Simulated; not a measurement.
Spin polarisation of the 7p2 shell in Fl. Start: [Rn] 5f14 6d10 7s2 7p(up 1, down 1); electrons of 7p are moved from spin down to spin up, other shells keep equal spins. Method: scalar-relativistic Kohn-Sham, LDA (Slater exchange, Perdew-Wang correlation), spin-polarised, spherical densities, point nucleus; computed with a radial shooting solver on a logarithmic mesh with Libxc functionals. Estimate the energy gained and the exchange splitting at a moment of 2 Bohr magnetons.

Answer. At moment 2 the spin-polarisation energy is -0.458 eV and the 7p exchange splitting 0.937 eV, that is 0.469 eV per Bohr magneton; E = -I m^2/4 would give I = 0.458 eV.

Of two timed runs behind this, the shorter took 0.42 s of wall time and the longer 0.43 s, on one thread (processor not recorded).
